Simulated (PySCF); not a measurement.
Species: C5H6N2Se.
SMILES with atom numbers: `[CH3:1]/[N:2]=[CH:3]/[c:4]1[cH:5][cH:6][se:7][n:8]1` (hydrogens: H9, H10, H11 on C1; H12 on C3; H13 on C5; H14 on C6)

Cartesian coordinates in Å at the GFN2-xTB level; atoms count from 1:
```
atom  x, y, z in Å
C1     2.7183    0.0479    0.3794
N2     1.3022    0.2018    0.3803
C3     0.5938   -0.4340   -0.4489
C4    -0.8487   -0.2916   -0.4627
C5    -1.5697    0.5231    0.4567
C6    -2.9085    0.4831    0.2340
Se7   -3.2708   -0.6312   -1.2000
N8    -1.5426   -0.9467   -1.3663
H9     3.0254   -0.2701    1.3771
H10    3.0847   -0.6705   -0.3667
H11    3.1657    1.0263    0.1956
H12    1.0047   -1.1224   -1.1996
H13   -1.0732    1.0881    1.2239
H14   -3.6820    0.9959    0.7752
```

A PySCF run (density fitting, gas phase, GFN2-xTB geometry) gave HOMO -4.70 eV, LUMO 1.40 eV, dipole 0.76 D.

Problem. Which of these levels was it?
A. PBE0/def2-SVPD
B. PBE0/pcSseg-1
C. PBE0/STO-3G

Solution. C. It is PBE0/STO-3G. All candidates on this geometry:

```tsv
level and settings	kind	basis functions	SCF cycles	E (Eh)	HOMO (eV)	LUMO (eV)	dipole (D)
PBE0/def2-SVPD	global hybrid	229	13	-2704.0232	-7.05	-1.60	0.99
PBE0/pcSseg-1	global hybrid	190	13	-2704.2253	-7.05	-1.53	1.00
PBE0/STO-3G, fitting basis def2-qzvpp-jkfit, level shift 0.2 Eh	global hybrid	59	13	-2674.1461	-4.70	1.40	0.76
```

The nearest other candidate, by the summed differences of HOMO and LUMO, is PBE0/pcSseg-1: its HOMO differs by -2.35 eV and its LUMO by -2.93 eV. Cycle counts include a coarse-grid stage where the run had one.

Wall-clock times with 14 atoms in the input: TDDFT PBE0/STO-3G, 7 s; PBE0/pcSseg-1 NMR shielding, 37 s; TDDFT PBE0/def2-SVPD, 58 s. They ran on one thread of Arm Neoverse V2. Each time covers all that its run computed. The hosts were shared, so the times are rough.
